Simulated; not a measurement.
Ideal-gas functions of BFH$_{2}$OSi, SMILES `FB1O[SiH2]1` at 600 K and 1 bar, from a frequency run at PBE0-D4/def2-TZVP.

Molar mass 75.91 g/mol, point group Cs (symmetry number 1), electronic degeneracy 1, moments of inertia 24.073, 130.322, 148.432 u Å². Harmonic wavenumbers (cm⁻¹, unscaled): 319, 344, 573, 583, 632, 663, 740, 972, 1167, 1571, 2241, 2256.

Use S(trans) = R[1.5 ln M + 2.5 ln T − 1.1517]; rotational temperatures θ = 24.2544 K / I; S(rot) = R[ln(√π/σ · √(T³/θAθBθC)) + 1.5]; for each mode x = 1.438777 ν̃/T, S = R[x/(eˣ − 1) − ln(1 − e⁻ˣ)] and H = RT x/(eˣ − 1); 1 cm⁻¹ = 0.0119627 kJ/mol; R = 8.31446 J/(mol·K).

Question: By hand: the entropy, in J/(mol·K).

Answer: Translation 177.4. Rotation: θ = 1.0075, 0.1861, 0.1634 K, giving 111.5. Vibration, mode by mode: 10.74, 10.15, 6.30, 6.17, 5.61, 5.28, 4.56, 2.94, 2.03, 0.94, 0.25, 0.24, in all 55.2. Electronic 0.0. Sum 344.1 J/(mol·K).

Question: By hand: H − E and G − E in kJ/mol, counted from the electronic energy.

Answer: Zero-point energy ½ × 12061 × 0.0119627 = 72.1; thermal vibration 20.0; translation, rotation and pV give 4 RT = 20.0. H − E = 112.1 kJ/mol, and G − E = 112.1 − 600 × 344.1/1000 = -94.4 kJ/mol.

Vibration gives 16 % of the entropy.

Wall-clock times of runs on this molecule (6 atoms): PBE0-D4/def2-TZVP relaxation, 32 s; PBE0-D4/def2-TZVP vibrational analysis, 87 s. They ran on 2 threads of Arm Neoverse N1. The hosts were shared, and the program was a development build.
